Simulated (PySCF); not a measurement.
## Static response to an electric field

MePhSiClSeBu, C11H17ClSeSi.
Structure used (PBE0-D3(BJ)/def2-SVP), in Å, numbered top down from 1:
```xyz
31
C11H17ClSeSi angstrom
C      2.109    1.919   -0.780
C      2.364    0.583   -0.104
C      2.065   -0.600   -1.011
C      2.187   -1.966   -0.362
Se     0.989   -2.312    1.172
Si    -0.994   -1.923    0.137
C     -2.327   -2.727    1.164
Cl    -0.975   -2.805   -1.759
C     -1.321   -0.094   -0.121
C     -1.095    0.792    0.943
C     -1.364    2.153    0.811
C     -1.858    2.650   -0.396
C     -2.084    1.783   -1.464
C     -1.819    0.421   -1.326
H      2.336    2.762   -0.110
H      2.724    2.039   -1.687
H      1.052    2.010   -1.079
H      3.412    0.521    0.242
H      1.741    0.502    0.802
H      2.755   -0.585   -1.875
H      1.057   -0.488   -1.443
H      1.991   -2.769   -1.086
H      3.192   -2.125    0.060
H     -3.311   -2.543    0.707
H     -2.332   -2.298    2.178
H     -2.162   -3.812    1.239
H     -0.685    0.415    1.886
H     -1.177    2.830    1.648
H     -2.061    3.718   -0.505
H     -2.466    2.170   -2.412
H     -1.990   -0.252   -2.170
```

Level: CAM-B3LYP/def2-SVPD (PySCF), static field, nuclei fixed, core orbitals frozen in the response. The polarisability tensor in these axes (au):

```
x   182.46  -7.01   6.17
y    -7.01 212.98  -6.57
z     6.17  -6.57 177.80
```

Question: Give the principal values, the mean and the anisotropy Δα = √{½[(α1 − α2)² + (α2 − α3)² + (α1 − α3)²]}.

Answer: Principal values 173.48, 183.66 and 216.10 au; mean 191.08 au = 28.32 Å³ = 31.50 × 10⁻⁴⁰ C²·m²/J; Δα = 38.55 au (20 % of the mean).

Question: What is the dipole moment, and where does it point?

Answer: (-0.24, 1.81, 0.26) D, 1.84 D in size, pointing from the negative to the positive side. Measured along this direction, the outermost atoms are H26 at the negative end and H29 at the positive end.

Question: Orientational against electronic polarisability at 298 K (dilute gas, rigid molecules)?

Answer: In Gaussian units μ²/3kT = 27.46 Å³ against 28.32 Å³, a ratio of 0.97; the Debye molar polarisation (4π/3)N_A(α + μ²/3kT) is 140.7 cm³/mol, leaving out the vibrational part.

Question: In TDDFT the mean static polarisability is Σ f/ω² over all singlet excitations (ω in hartree). How much of it do the 10 lowest give? Their energies (eV) and oscillator strengths: 4.82, 0.0067; 5.32, 0.0020; 5.65, 0.0445; 5.89, 0.0544; 6.09, 0.0565; 6.23, 0.0279; 6.48, 0.0534; 6.67, 0.2851; 6.76, 0.2030; 6.78, 0.0490.

Answer: They add up to 13.89 au, 7.3 % of the 191.08 au; the largest single term is 4.74 au, from the state at 6.67 eV. Terms in order: 0.21, 0.05, 1.03, 1.16, 1.13, 0.53, 0.94, 4.74, 3.29, 0.79 au. Higher excitations give the rest. The strengths listed sum to 0.782.

Question: What are the principal values of the traceless quadrupole moment, Θ = ½Σq(3rr − r²1), about the centre of nuclear charge?

Answer: -5.01, 0.06, 4.95 D·Å. The values depend on the origin, since the dipole doesn't vanish. The electronic extent ⟨r²⟩ about the same centre is 4244 bohr², a root-mean-square distance of 2.83 Å for the 148 electrons.

Question: Molar refractivity from α?

Answer: Lorentz–Lorenz: R = (4π/3)N_A α = 2.5225 cm³/(mol·Å³) × 28.32 Å³ = 71.4 cm³/mol, in the limit of long wavelengths.

Question: What would n − 1 = 2πNα be for an ideal gas of these molecules at 400 K and 1 atm, electronic part alone?

Answer: N = p/kT = 1.8347 × 10¹⁹ cm⁻³, so n − 1 = 2π × N × 28.32 × 10⁻²⁴ cm³ = 3264 × 10⁻⁶ at long wavelengths, for an ideal gas.

One conformer (not necessarily the lowest) at the PBE0-D3(BJ)/def2-SVP geometry, without solvent, vibrations or thermal averaging. The calculation is non-relativistic, for selenium too.

The TDDFT CAM-B3LYP/def2-SVPD run behind this (31 atoms in its input) needed 5.3 min on 2 threads of Intel Xeon Platinum 8259CL, with a peak memory of 4.4 GiB. The host was shared with other jobs.
